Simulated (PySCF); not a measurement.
C₄H₅F. Atoms are numbered in the order given.

```xyz
10

F     -1.5142     0.6658     0.4302
C     -0.5182     0.1847    -0.3753
C      0.8537     0.7781    -0.2002
C      1.4098    -0.4138     0.0650
C      0.1031    -1.1715     0.0544
H     -0.8910     0.1923    -1.4153
H      1.2401     1.7932    -0.3173
H      2.4434    -0.7439     0.2018
H      0.0026    -2.0138    -0.6504
H     -0.2576    -1.4846     1.0464
```

The structure is a stationary point at PBE0-D3(BJ)/def2-SVP. The structure was generated by enumeration; whether it is a known compound was not checked.

Level of theory: PBE/def2-TZVP run with PySCF.

ESP charges are fitted to the potential on shells at 1.4 to 2.0 van der Waals radii. Atomic charges (e):

```json
[
 {"atom": "F1", "Mulliken": "?", "ESP fit": "-0.24", "IAO": "-0.31", "Löwdin": "0.13", "meta-Löwdin": "-0.30"},
 {"atom": "C2", "Mulliken": "?", "ESP fit": "0.31", "IAO": "0.17", "Löwdin": "-0.33", "meta-Löwdin": "0.19"},
 {"atom": "C3", "Mulliken": "-0.16", "ESP fit": "-0.30", "IAO": "-0.18", "Löwdin": "-0.13", "meta-Löwdin": "-0.15"},
 {"atom": "C4", "Mulliken": "-0.14", "ESP fit": "-0.04", "IAO": "-0.13", "Löwdin": "-0.12", "meta-Löwdin": "-0.10"},
 {"atom": "C5", "Mulliken": "-0.12", "ESP fit": "-0.30", "IAO": "-0.29", "Löwdin": "-0.21", "meta-Löwdin": "-0.23"},
 {"atom": "H6", "Mulliken": "0.07", "ESP fit": "0.04", "IAO": "0.14", "Löwdin": "0.13", "meta-Löwdin": "0.11"},
 {"atom": "H7", "Mulliken": "?", "ESP fit": "0.17", "IAO": "0.15", "Löwdin": "0.13", "meta-Löwdin": "0.12"},
 {"atom": "H8", "Mulliken": "?", "ESP fit": "0.12", "IAO": "0.15", "Löwdin": "0.13", "meta-Löwdin": "0.12"},
 {"atom": "H9", "Mulliken": "0.09", "ESP fit": "0.10", "IAO": "0.14", "Löwdin": "0.13", "meta-Löwdin": "0.11"},
 {"atom": "H10", "Mulliken": "0.10", "ESP fit": "0.14", "IAO": "0.16", "Löwdin": "0.14", "meta-Löwdin": "0.13"}
]
```

Q: Complete the blanks. (The exact figures need the calculation; the answer reports its results.)

A: 
- F1, Mulliken: -0.20
- C2, Mulliken: 0.14
- H7, Mulliken: 0.11
- H8, Mulliken: 0.11

Computed Mayer and Wiberg (Löwdin basis) orders of the bonds:
```tsv
bond	Mayer	Wiberg
F1–C2	1.08	1.69
C2–C3	1.03	1.18
C3–C4	1.77	1.97
C2–C5	1.05	1.11
C4–C5	1.05	1.20
C2–H6	0.95	0.84
C3–H7	0.96	0.87
C4–H8	0.95	0.87
C5–H9	0.92	0.87
C5–H10	0.91	0.85
```
